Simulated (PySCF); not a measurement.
# Computed spin Hamiltonian

Species: CH₃N₂OSi (doublet state).
Geometry (GFN2-xTB, Å), atoms numbered from 1 in this order:
```
atom  x, y, z in Å
N1    -1.6453    2.0150    0.4365
C2    -0.9414    1.1556    0.1800
Si3    0.2544   -0.2563   -0.2958
N4    -0.5326   -1.5729    0.3571
O5     1.6370   -0.0628    0.5188
H6     0.4495    0.0019   -1.7238
H7    -1.3177   -2.0353   -0.0691
H8     2.1052    0.7642    0.5718
```

The hyperfine couplings belong to this conformer and change with its torsions.

Identity: `N#C[Si@H]([NH])O` [radical].

Theory: UKS B3LYP, pcH-1 on C H N O Si, non-relativistic, mean-field spin-orbit, GIAO (PySCF 2.14.0). One conformer (not necessarily the lowest) at the GFN2-xTB geometry, without solvent, vibrations or thermal averaging. A GFN2-xTB geometry isn't a minimum of the functional, and hyperfine couplings can be far from their values at a DFT geometry. Stability of the SCF solution: not tested.

| Quantity | Value |
| --- | --- |
| g1, g2, g3 | 2.00220, 2.00362, 2.01194 |
| g_iso | 2.00592 |
| Form of g | close to axial: the two nearest values differ by 15 % of g3 − g1 |
| ⟨S²⟩ | 0.7531 (exact 0.7500) |
| α and β electrons | 23, 22 |
| HOMO–LUMO gap, α and β orbitals | 8.41, 3.65 eV |
| Basis functions | 165 |

Hyperfine couplings atom by atom, in MHz; T1 to T3 are the principal values of the dipolar part:

| atom | isotope | a_iso | of which spin–orbit | T1 | T2 | T3 | Mulliken spin population |
| --- | --- | --- | --- | --- | --- | --- | --- |
| N1 | 14N | 0.3 | 0.0 | -2.0 | -1.4 | 3.4 | 0.03 |
| C2 | 13C | 69.6 | 0.0 | -5.1 | -3.8 | 8.9 | 0.03 |
| Si3 | 29Si | 44.8 | -0.1 | -1.1 | -0.9 | 1.9 | -0.02 |
| N4 | 14N | 27.8 | 0.2 | -42.2 | -41.3 | 83.4 | 0.97 |
| O5 | 17O | 0.4 | 0.0 | -1.1 | 0.4 | 0.7 | 0.00 |
| H6 | 1H | 34.7 | 0.0 | -3.2 | -2.9 | 6.1 | 0.02 |
| H7 | 1H | -57.8 | 0.2 | -52.3 | -9.2 | 61.5 | -0.03 |
| H8 | 1H | 0.2 | 0.0 | -1.7 | -1.5 | 3.2 | 0.00 |

The largest Mulliken spin population is on N4 (+0.97).

Under fast tumbling the dipolar parts average out, and these isotropic splittings remain: 1 × 1H (H7, I = 1/2, 2 lines) with 2.06 mT, 1 × 1H (H6, I = 1/2, 2 lines) with 1.24 mT and 1 × 14N (N4, I = 1, 3 lines) with 0.99 mT.

The 29Si coupling of Si3 (44.8 MHz) shows only in satellite lines or after enrichment, since that isotope makes up about 4.7 % of natural silicon.

The 13C coupling of C2 (69.6 MHz) shows only in satellite lines or after enrichment, since that isotope makes up about 1.07 % of natural carbon.

The spin density at the nucleus, in bohr⁻³, is negative for Si3 (-0.0504) and H7 (-0.0130), for instance. A restricted open-shell determinant has no negative spin density anywhere; here it arises because α and β orbitals differ (spin polarisation).

Run time: the PySCF run behind this (8 atoms in its input) took 17 s of wall time on one thread of Arm Neoverse V2, with a peak memory of 0.64 GiB. The host was shared with other jobs, which can slow a run.
